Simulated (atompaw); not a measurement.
# Pseudopotential generation for Sc: PAW (atompaw), LDA (PW92), scalar-relativistic.

The input file (atompaw 4.2.0.5):

```
Sc 21
LDA-PW scalarrelativistic loggrid 1500 logderivrange -6 5 276
4 4 3 0 0 0
4 0 1.75
4 1 0
3 2 1
0 0 0
c
c
v
v
c
v
v
v
2
2.05 1.90 1.85 1.30
n
n
y
1.35
n
custom polynom2 7 10 vanderbiltortho sinc
3 0 troulliermartins
1.80
1.50
1.20
2.05
2.05
1.70
PWSCFOUT
UPFDX 0.0125d0 UPFXMIN -7.d0 UPFZMESH 21.d0
END
```

Command:

```bash
atompaw < Sc.input > Sc.log
```

The program printed (summary file):

```
Completed calculations for Sc (AE)

 Exchange-correlation type: LDA, Perdew-Wang correlation

 Radial integration grid is logarithmic
 r0 =   3.8866614E-04 h =   8.1619889E-03   n =      1500 rmax =   8.0000000E+01

 Scalar relativistic calculation

 AEatom converged in  29 iterations
   nz     =  21.00
   delta  =       1.896032173910E-15

 All Electron Orbital energies:
  n  l      occupancy      energy
  1  0      2.0000000E+00 -3.2242343E+02
  2  0      2.0000000E+00 -3.4880690E+01
  3  0      2.0000000E+00 -4.1409638E+00
  4  0      1.7500000E+00 -4.1411016E-01
  2  1      6.0000000E+00 -2.8638644E+01
  3  1      6.0000000E+00 -2.5867023E+00
  4  1      0.0000000E+00 -1.9650106E-01
  3  2      1.0000000E+00 -3.6744709E-01

 Total energy
   Total                    :    -1524.54861961304323

 ---
 Completed calculations for Sc (SC)

 Exchange-correlation type: LDA, Perdew-Wang correlation

 Radial integration grid is logarithmic
 r0 =   3.8866614E-04 h =   8.1619889E-03   n =      1500 rmax =   8.0000000E+01

 Scalar relativistic calculation

 SCatom converged in   4 iterations
   nz     =  21.00
   delta  =       6.341110305713E-16

 Valence Electron Orbital energies:
  n  l      occupancy      energy
   3  0      2.0000000E+00 -4.1409638E+00
   4  0      1.7500000E+00 -4.1411016E-01
   3  1      6.0000000E+00 -2.5867023E+00
   4  1      0.0000000E+00 -1.9650106E-01
   3  2      1.0000000E+00 -3.6744709E-01

 Total energy
   Total                    :    -1524.54861961979441
   Valence                  :     -152.97789687666790

 PAW parameters:
       lmax =            2
         rc =    2.0652934070126219
        irc =         1052
   rc_shape =    1.9033898133970362
    rc_vloc =    1.8573400443839991
    rc_core =    1.3074672566904559
   Vloc: Norm-conserving Troullier-Martins with l= 3;e=   0.0000E+00
   Projector type: improved polynomial pseudization + Vanderbilt ortho.
   Sinc^2 compensation charge shape zeroed at   1.9034E+00

 Number of basis functions     6
 No.   n  nodes  l      Energy         Cp coeff         Occ
  1    3    2    0   -0.4140964E+01  0.1759495E+02  0.2000000E+01
  2    4    3    0   -0.4141102E+00  0.1508408E+03  0.1750000E+01
  3    3    1    1   -0.2586702E+01  0.1064866E+01  0.6000000E+01
  4    4    2    1   -0.1965011E+00  0.3976859E+02  0.0000000E+00
  5    3    0    2   -0.3674471E+00 -0.3907039E+01  0.1000000E+01
  6  999    1    2    0.1350000E+01 -0.8661001E+00  0.0000000E+00

 Eigenvalues of overlap operator (in the basis of projectors):
    1        5.41302978E-01
    2        1.29110186E+00
    3        6.36210424E+00
    4        1.55053483E+01
    5        1.76467977E+03
    6        3.32204816E+04

 Orbital leakage outside PAW augmentation regions
   orb  is_core?  %out_of_sphere
   1 0    T           0.00
   2 0    T           0.00
   3 0    F           2.24
   4 0    F          91.03
   2 1    T           0.00
   3 1    F           5.09
   4 1    F          96.32
   3 2    F          31.50

 Summary of PAW energies
   Total valence energy     :   -152.97690332389547
   Smooth energy            :     11.18567945657250
   One center               :   -164.16258278046797
   Smooth kinetic           :     29.70334646015269
   Vloc energy              :    -15.22276744947985
   Smooth exch-corr         :    -10.96926229137039
   One-center xc            :    -63.14196010725318
```

Note: ghost state, extra bound levels that the all-electron valence spectrum of the same l lacks: s at -20.7 eV. A true bound ghost makes a file unfit for plane-wave use.

The run took about 4.8 s on one core of a shared server CPU.
